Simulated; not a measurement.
The gradient vanishes at this geometry of H5NSi2.

```xyz
8

Si     0.1971    -0.1726     0.2818
N     -1.4761    -0.4464     0.1987
Si     1.6403    -0.0972    -1.4163
H      0.7438     1.1379    -0.7672
H      0.4020     0.3522     1.6526
H     -2.1332    -0.1194     0.8901
H     -1.9218    -0.8575    -0.6071
H      2.5479     0.2031    -0.2324
```
Charge 0, spin multiplicity 1.

Task: A frequency calculation with frozen-core MP2/def2-TZVP, restricted follows. What does it show?

Result: Minimum. Modes (cm⁻¹): 183, 334, 378, 416, 472, 585 (the lowest ones). Another start of this set ends 23.4 kcal/mol lower at this level (bonds 1 H–N, 4 H–Si, 2 N–Si; Cs).
